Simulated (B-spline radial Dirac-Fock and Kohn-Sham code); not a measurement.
Relative photoemission cross sections at 6000 eV: 3d3/2, 3d5/2, Lu to U

These are calculated numbers from a B-spline atomic structure program; the model is a relativistic central-field model (Hartree-Slater potential of the initial state, Latter tail, multipole expansion of the photon field, Dirac-Fock thresholds). Cross sections are relative to C 1s, computed as 0.2011 kb at this energy; β is from the dipole term. Free atoms in their tabulated ground configurations, whose changes along a row show as steps; without correlation, outer binding energies come out low.

```
 Z  element  σ 3d3/2  σ 3d5/2  β 3d5/2  binding 3d5/2 (eV)
71       Lu     67.0     90.9     1.18              1596.9
72       Hf     72.4     98.1     1.19              1668.4
73       Ta     78.2      106     1.20              1741.6
74        W     84.2      114     1.20              1816.7
75       Re     90.5      122     1.21              1893.5
76       Os     97.2      131     1.22              1972.1
80       Hg      127      171     1.23              2303.1
81       Tl      136      182     1.23              2396.4
82       Pb      144      193     1.23              2491.7
86       Rn      183      244     1.23              2893.0
88       Ra      205      273     1.22              3115.5
89       Ac      216      288     1.22              3228.4
90       Th      228      303     1.21              3343.0
91       Pa      240      319     1.20              3448.1
92        U      253      336     1.19              3559.9
```
